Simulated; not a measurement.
The gradient vanishes at this geometry of C3H6Si3.

```xyz
12

Si    -2.1750     0.7662    -0.2721
Si     1.6313    -1.0008     1.4599
C     -0.3583     0.4448    -0.0344
Si     1.9699    -0.9222    -1.0302
C      0.2083    -0.8013     0.0035
C      2.9238    -0.4382     0.3841
H     -2.4056     1.5893    -1.4912
H     -2.7301     1.5157     0.8885
H     -2.8810    -0.5345    -0.4087
H      0.3041     1.3033     0.0830
H     -0.4690    -1.6487    -0.1155
H      3.9816    -0.2734     0.5331
```
Charge 0, spin multiplicity 1.

Question: Is this stationary point a minimum or a saddle point for PBE0/def2-TZVP, restricted? Give the evidence from the Hessian.

Answer: Minimum. Vibrational wavenumbers (cm⁻¹): 81, 94, 105, 208, 251, 290, 314, 431, 568, 577, 642, 751 (the lowest ones).
